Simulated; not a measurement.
Method: frozen-core CCSD(T)/cc-pVTZ // B3LYP-D3(BJ)/def2-TZVP run with an electronic-structure code. The geometry is that of the parent before the electron was removed.

Input:
```yaml
crystal:
  periodic: [false, false, false]
  atoms:
    - { symbol: B, position_ang: [1.842406, 0.263552, 0.275933] }
    - { symbol: C, position_ang: [0.433253, 0.383646, -0.358278] }
    - { symbol: N, position_ang: [-0.716552, -0.023156, 0.441736] }
    - { symbol: B, position_ang: [-1.844376, -0.695825, 0.00213] }
    - { symbol: H, position_ang: [2.797043, 0.492472, -0.399651] }
    - { symbol: H, position_ang: [1.989605, 0.005903, 1.432021] }
    - { symbol: H, position_ang: [0.392835, -0.127351, -1.325567] }
    - { symbol: H, position_ang: [0.358807, 1.454918, -0.633904] }
    - { symbol: H, position_ang: [-0.625781, 0.204932, 1.42091] }
    - { symbol: H, position_ang: [-2.695428, -0.972919, 0.790889] }
    - { symbol: H, position_ang: [-1.931811, -0.986172, -1.153412] }
basis:
  gaussian: { orbitals: cc-pVTZ }
correlation:
  method: ccsd_t
total_charge: 1
magnetization:
  spin_polarized: true
  initial_magnetization: 1
```

Output:

```
WARN dft: RAYON_NUM_THREADS=2 ignored (pool sized by the plan → 2); use --threads N
Functional definition: HF
1234 factors; integrals over basis functions are off by at most 1.1e-3 eV
mean field evaluation 1: about -3949.6149 eV, gradient 3.7e1 eV
mean field evaluation 2: about -3949.6160 eV, gradient 3.7e1 eV
mean field evaluation 4: about -3956.4849 eV, gradient 4.3e0 eV
mean field evaluation 8: about -3957.0451 eV, gradient 3.3e0 eV
mean field evaluation 16: about -3959.1804 eV, gradient 1.2e-3 eV
mean field evaluation 32: about -3956.7276 eV, gradient 7.3e-1 eV
mean field evaluation 64: about -3959.1789 eV, gradient 2.5e-1 eV
mean field evaluation 96: about -3956.6616 eV, gradient 1.1e0 eV
mean field evaluation 128: about -3956.7365 eV, gradient 2.6e-1 eV
mean field evaluation 160: about -3954.2776 eV, gradient 2.1e1 eV
mean field evaluation 192: about -3950.5125 eV, gradient 2.6e0 eV
mean field evaluation 224: about -3952.3764 eV, gradient 8.5e-1 eV
mean field evaluation 256: about -3959.1804 eV, gradient 1.2e-2 eV
mean field evaluation 288: about -3955.9022 eV, gradient 1.9e-3 eV
mean field -3959.18040442 eV, -145.4971962335 hartree, gradient 2.1e-6 eV, S^2 0.762489; 5 other end points of the search recorded, 0 dependent functions left out
determinant -3959.18040442 eV, -145.4971962335 hartree, with singles and doubles -3975.46626384 eV, -146.0956905283 hartree
determinant -3956.73574514 eV, -145.4073566622 hartree, with singles and doubles -3973.69094688 eV, -146.0304488334 hartree
determinant -3955.90216330 eV, -145.3767230946 hartree, with singles and doubles -3972.78377571 eV, -145.9971109079 hartree
4 core orbitals not correlated
reference -3959.18040442 eV, -145.4971962335 hartree; 11, 10 occupied and 203, 204 virtual orbitals, 1234 factors
second order -14.46052560 eV of doubles, -0.00000000 eV of singles
cycle   1  -15.98011395 eV  change    -1.3e0 eV  update   2.5e-2
cycle   2  -16.00814930 eV  change   -2.8e-2 eV  update   7.5e-3
cycle   3  -16.01123391 eV  change   -3.1e-3 eV  update   4.4e-3
cycle   4  -16.01543591 eV  change   -4.2e-3 eV  update   3.2e-3
cycle   5  -16.02017381 eV  change   -4.7e-3 eV  update   2.0e-3
cycle   6  -16.02163646 eV  change   -1.5e-3 eV  update   1.0e-3
cycle   7  -16.02184818 eV  change   -2.1e-4 eV  update   4.9e-4
cycle   8  -16.02184174 eV  change    6.4e-6 eV  update   3.2e-4
cycle   9  -16.02161015 eV  change    2.3e-4 eV  update   1.8e-4
cycle  10  -16.02152235 eV  change    8.8e-5 eV  update   1.0e-4
cycle  11  -16.02157855 eV  change   -5.6e-5 eV  update   6.8e-5
cycle  12  -16.02156151 eV  change    1.7e-5 eV  update   4.9e-5
cycle  13  -16.02157934 eV  change   -1.8e-5 eV  update   3.2e-5
cycle  14  -16.02157766 eV  change    1.7e-6 eV  update   1.6e-5
perturbative correction -0.55828099 eV, -0.0205164481 hartree
Total energy: -3975.76026307 eV, -146.1064948007 hartree
```

Cost: roughly 40 core-minutes.
